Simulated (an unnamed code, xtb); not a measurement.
**Two structures of C2H10B2S**

Structure I: a singlet given by its coordinates. Structure II: a singlet given by its coordinates. Both are isolated molecules in the gas phase, relaxed with PBE0-D3(BJ)/def2-SVP.

I (Å):

```xyz
15

C    -0.3133   -0.0255    1.2374
C    -1.9681    1.9706   -1.3521
B     0.3675    0.2467   -0.1700
B    -0.5328    1.3327   -1.5788
S     0.9054    2.0808   -0.5105
H     0.4319    0.0478    2.0454
H    -1.1335    0.6715    1.4731
H    -0.7260   -1.0464    1.2768
H     1.2480   -0.4706   -0.5862
H     0.1329    2.6667    0.4348
H    -0.0986    1.1539   -2.6935
H    -0.5612    0.0825   -1.1137
H    -2.2613    2.0319   -0.2917
H    -2.0064    2.9891   -1.7701
H    -2.7398    1.3828   -1.8746
```

Close contacts (Å): C1–B3 1.59, C2–B4 1.59, B3–B4 1.99, B3–S5 1.94, B4–S5 1.94, C1–H6 1.10, C1–H7 1.10, C1–H8 1.10, C2–H13 1.10, C2–H14 1.10, C2–H15 1.10, B3–H9 1.21, B3–H12 1.33, B4–H11 1.21, B4–H12 1.33, S5–H10 1.35.

II (Å):

```xyz
15

C    -0.3847    0.0671    1.6944
C    -1.1658    3.0865   -1.3295
B     0.9580    2.4957    0.7610
B    -0.3642    1.9367   -0.5868
S    -0.7361    1.8010    1.2984
H     0.9461    2.2822   -0.5454
H     1.0007    3.6918    0.9088
H     1.8746    1.7965    1.1201
H    -1.3119   -0.5080    1.5738
H    -0.0458    0.0138    2.7372
H     0.3908   -0.3224    1.0250
H    -0.2665    0.8287   -1.0654
H    -0.7255    3.2895   -2.3192
H    -2.2094    2.7768   -1.4982
H    -1.1825    4.0364   -0.7734
```

Close contacts (Å): C1–S5 1.81, C2–B4 1.59, B3–B4 1.97, B3–S5 1.91, B4–S5 1.93, C1–H9 1.10, C1–H10 1.10, C1–H11 1.10, C2–H13 1.10, C2–H14 1.10, C2–H15 1.10, B3–H6 1.32, B3–H7 1.21, B3–H8 1.21, B4–H6 1.36, B4–H12 1.21.

Problem. Which of the two would you expect CCSD(T)/def2-SVP + ΔMP2/def2-TZVPP electronic energies to favour?

Solution. Structure I; the calculation gives E(II) − E(I) = +28.2 kJ/mol.

Level by level:

```
                             level              geometry  E(II) − E(I) (kJ/mol)  departure from the last row (kJ/mol)  job, with rough time for the two
              PBE0-D3(BJ)/def2-SVP  PBE0-D3(BJ)/def2-SVP                   +35.4                                  +7.3                optimisation, 79 s
                       HF/def2-SVP  PBE0-D3(BJ)/def2-SVP                   +36.7                                  +8.5           part of the CCSD(T) run
                      MP2/def2-SVP  PBE0-D3(BJ)/def2-SVP                   +39.8                                 +11.7           part of the CCSD(T) run
                  CCSD(T)/def2-SVP  PBE0-D3(BJ)/def2-SVP                   +39.9                                 +11.7                      single point
CCSD(T)/def2-SVP + ΔMP2/def2-TZVPP  PBE0-D3(BJ)/def2-SVP                   +28.2                                                      single point, 67 s
```

None of the levels shown reverses the order. The largest departure from CCSD(T)/def2-SVP + ΔMP2/def2-TZVPP is that of CCSD(T)/def2-SVP, 11.7 kJ/mol. Levels run at GFN2-xTB geometries aren't shown. The last row adds to CCSD(T) the change of the MP2 difference between the two basis sets, here −11.7 kJ/mol.

With thermal terms from frequencies at re-optimised GFN2-xTB minima (ideal gas, soft modes damped towards free rotors, one conformer each, 298.15 K, 1 atm): the zero-point term adds +1.4 kJ/mol; ΔH is +30.1 and ΔG +28.7 kJ/mol.

The correlated steps freeze 9 core orbitals. Codes used: unnamed code, xtb 6.7.1; the last row on 2 threads of AMD EPYC 7R43 64-Core Processor (Zen 3) on a shared host.

Wall-clock times with 15 atoms in the input: unnamed code (10 runs), 0.49 to 43 s each. They ran on 2 threads of AMD EPYC 7R43 (Zen 3). The machines were shared, so the times are rough. The unnamed code was a development build.
